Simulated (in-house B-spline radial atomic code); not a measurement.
Inner levels of hassium as electrons are removed. A shift is the extra binding of the orbital against the neutral atom ([Rn] 5f14 6d6 7s2). Computed with a B-spline radial code for spherical atoms: non-relativistic Hartree-Fock, average of the configuration, point nuclei.

For ions that NIST doesn't list, the configuration is carried over from the isoelectronic series.

This level leaves out relativity, spin-orbit splitting included, which matters for heavy ions.

```
  ion  configuration  shift of 4s (eV)  shift of 4p (eV)  shift of 3d (eV)  radius of 4s (bohr)  radius of 4p (bohr)  radius of 3d (bohr)  Σ<r²> (bohr²)  change of density at nucleus (bohr⁻³)
Hs53+  [Kr] 4d10 4f9            2122.6           2126.04           2340.43               0.2849              0.28107              0.11562         2.5155                               -1084.64
Hs54+  [Kr] 4d10 4f8           2206.27           2210.05           2447.25               0.2838              0.27987              0.11553         2.4243                                -991.16
Hs55+  [Kr] 4d10 4f7           2290.64           2294.79           2555.33              0.28271              0.27869              0.11544         2.3355                                -895.65
Hs56+  [Kr] 4d10 4f6            2375.7           2380.26           2664.68              0.28162              0.27751              0.11535         2.2489                                -798.14
Hs57+  [Kr] 4d10 4f5           2461.45           2466.45           2775.28              0.28053              0.27633              0.11525         2.1645                                -698.58
Hs58+  [Kr] 4d10 4f4            2547.9           2553.36           2887.13              0.27944              0.27516              0.11515         2.0821                                   -597
Hs59+  [Kr] 4d10 4f3           2635.02           2640.99           3000.23              0.27836              0.27399              0.11505         2.0018                                 -493.4
Hs60+  [Kr] 4d10 4f2           2722.83           2729.34           3114.56              0.27728              0.27283              0.11494         1.9235                                -387.77
Hs61+  [Kr] 4d10 4f1           2811.32           2818.39           3230.13              0.27621              0.27167              0.11483          1.847                                -280.12
Hs62+      [Kr] 4d10           2900.48           2908.16           3346.92              0.27514              0.27052              0.11472         1.7724                                -170.42
Hs63+       [Kr] 4d9           2984.51           2991.93           3457.26              0.27426              0.26959              0.11473         1.6852                                -42.169
Hs64+       [Kr] 4d8           3069.04           3076.22           3568.47               0.2734              0.26867              0.11461         1.5995                                 87.827
```

Run times: 13 timed runs behind this took 0.05 to 0.13 s of wall time each (median 0.06 s), on one thread (processor not recorded).
